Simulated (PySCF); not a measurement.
NMR parameters of GaMe2(k2-BH4)

GaMe2(k2-BH4), C2H10BGa, point group Cs.

Geometry (Å), atoms numbered from 1 in this order:
```xyz
14

Ga    0.1517   -0.1494    0.1114
C    -0.3506   -0.6441    1.9360
H    -0.3087   -1.7354    2.0736
H    -1.3657   -0.2959    2.1733
H     0.3491   -0.1934    2.6577
C     1.7328   -0.5832   -0.9560
H     1.6287   -0.2090   -1.9842
H     1.8956   -1.6714   -0.9891
H     2.6305   -0.1282   -0.5087
B    -1.3142    1.1471   -0.9217
H    -2.3290    1.4869   -0.3568
H    -1.0926    1.5124   -2.0539
H    -1.3155   -0.1413   -0.9403
H    -0.3315    1.5611   -0.1981
```

GIAO calculations in PySCF 2.14 on the PBE0-D3(BJ)/def2-SVP structure: isolated species, non-relativistic, equivalent atoms averaged; basis pcSseg-1 (pcSseg-2 on Ga).

**Question.** Give the isotropic shieldings (ppm) with B3LYP, PBE, PBE0.

**Answer.** 
```
             atoms                        environment  B3LYP    PBE   PBE0
               Ga1           Ga bonded to 2 C, B, 2 H   1169   1112   1201
             C2/C6           carbon bonded to Ga, 3 H  183.7  183.0  189.4
               B10            boron bonded to Ga, 4 H  117.6  117.1  122.6
           H11/H12   hydrogen on a boron bonded to Ga  28.81  28.43  28.66
 H3/H4/H5/H7/H8/H9  hydrogen on a carbon bonded to Ga  31.12  30.88  31.03
           H13/H14                  bridging hydrogen  31.13  30.77  31.10
HOMO–LUMO gap (eV)                                  –   7.14   5.52   7.59
```

**Question.** And the chemical shifts, against references computed in the same way?

**Answer.** 
| atoms | nucleus, reference | B3LYP | PBE | PBE0 |
| --- | --- | --- | --- | --- |
| Ga1 | $^{71}$Ga, [Ga(H2O)6]3+ | 630 | 635 | 616 |
| C2/C6 | $^{13}$C, TMS | -4.5 | -2.9 | -5.0 |
| B10 | $^{11}$B, BF3·OEt2 | -19.8 | -22.3 | -21.8 |
| H11/H12 | $^{1}$H, TMS | 2.58 | 2.76 | 2.61 |
| H3/H4/H5/H7/H8/H9 | $^{1}$H, TMS | 0.26 | 0.32 | 0.24 |
| H13/H14 | $^{1}$H, TMS | 0.25 | 0.43 | 0.17 |

**Question.** Which part of the shielding of Ga1 depends on the functional?

**Answer.** Diamagnetic: B3LYP 2647, PBE 2647, PBE0 2647 ppm; paramagnetic: B3LYP -1477, PBE -1535, PBE0 -1446 ppm. The diamagnetic part, set mainly by inner electrons, hardly moves; the paramagnetic part goes with low-lying magnetically allowed excitations and carries the spread.

**Question.** What couplings does PBE/pcJ-1 (pcSseg-1 on Ga) (spin–dipole term only in couplings to heteroatoms) give?

**Answer.** $^{1}J$(B10,H11) = 127.6, $^{1}J$(C2,H3) = 123.6, $^{1}J$(B10,H13) = 59.8, $^{2}J$(H13,H14) = 18.5, $^{2}J$(H3,H4) = -12.1, $^{2}J$(H11,H13) = -11.6, $^{2}J$(C2,C6) = 7.9, $^{2}J$(H11,H12) = -5.8, $^{2}J$(C2,H13) = 2.7, $^{3}J$(C2,H11) = 3.5 Hz (averaged over equivalent pairs; isotopes $^{11}$B, $^{1}$H, $^{13}$C).

Relativistic effects, spin–orbit coupling among them, are left out; they matter for Ga and for the light atoms bonded to it.

Wall time of the runs with 14 atoms in the input: B3LYP/pcSseg-1 Ga:pcSseg-2 NMR shielding, 41 s; PBE/pcSseg-1 Ga:pcSseg-2 NMR shielding, 64 s; PBE0/pcSseg-1 Ga:pcSseg-2 NMR shielding, 69 s; PBE/pcJ-1 Ga:pcSseg-1 indirect spin-spin coupling, 79 s. They ran on one thread of Intel Xeon at 2.5 GHz. Each time covers all that its run computed. The hosts were shared with other jobs, which can slow a run.
